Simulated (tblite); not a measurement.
A tight-binding relaxation on `[O][C@@H]1C=C(NC=O)C1` [radical].

Computed with GFN2-xTB geometry optimisation, gas phase (tblite 0.8.0). Start geometry: from a force field or distance geometry. The input is one job of a driver script: a line of settings, then coordinates in Å.

Command:
```bash
OMP_NUM_THREADS=1 python probes_run.py task.json out
```

Input:
```
{"job": {"kind": "relax", "xc": "GFN2-xTB", "basis": "xTB"}, "charge": 0, "multiplicity": 2}
O     -2.960200     0.138700    -0.055500
C     -1.785000    -0.568100    -0.247900
C     -0.880900    -0.610600     0.916300
C     -0.001700     0.132400     0.329200
N      1.278500     0.622100     0.766400
C      2.385500     0.219500    -0.030600
O      2.196100    -0.526200    -1.023600
C     -0.749300     0.274300    -0.894000
H     -1.932600    -1.586600    -0.680300
H     -0.965300    -1.084700     1.904900
H      1.375700     1.245900     1.596000
H      3.376500     0.560300     0.240900
H     -0.279700    -0.159500    -1.799600
H     -1.058300     1.342100    -1.044500
```

Output:
```
step      E/eV     max force
  0    -670.58614    4.815
  1    -671.09082    3.847
  2    -671.30605    1.210
  3    -671.34842    0.997
  4    -671.37788    0.403
  5    -671.39663    0.420
  6    -671.41342    0.328
  7    -671.42835    0.324
  8    -671.43950    0.311
  9    -671.44950    0.318
... (64 lines left out)
 74    -671.69917    0.015
 75    -671.69920    0.017
 76    -671.69922    0.016
 77    -671.69923    0.011
 78    -671.69925    0.015
 79    -671.69926    0.018
 80    -671.69928    0.020
 81    -671.69931    0.017
 82    -671.69932    0.010
 83    -671.69933    0.006
```

«max force» is the largest atomic force in eV/Å.

In short: energy lowered by 25.7 kcal/mol over 83 steps; largest atomic force 0.006 eV/Å at the end.

**Question.** Give the final coordinates.

**Answer.** 0.557 Å rms from the input after alignment:
```
atom  x, y, z in Å
O1    -2.9233    0.3020   -0.1035
C2    -1.9252   -0.5053   -0.2159
C3    -1.0066   -0.4530    1.0521
C4     0.0685   -0.0225    0.3890
N5     1.3693    0.2517    0.7381
C6     2.3469    0.5681   -0.1650
O7     2.1988    0.6376   -1.3523
C8    -0.6030    0.0240   -0.9412
H9    -2.1685   -1.5457   -0.5053
H10   -1.3278   -0.5496    2.0696
H11    1.6021    0.1957    1.7204
H12    3.3115    0.7543    0.3405
H13   -0.2284   -0.6755   -1.6838
H14   -0.7150    1.0179   -1.3647
```

Time: 0.42 s of wall time. Hardware: one thread, Arm Neoverse V2 (aarch64), on a shared host.
Labels such as C1 count atoms from 1, the log's own numbers from 0.
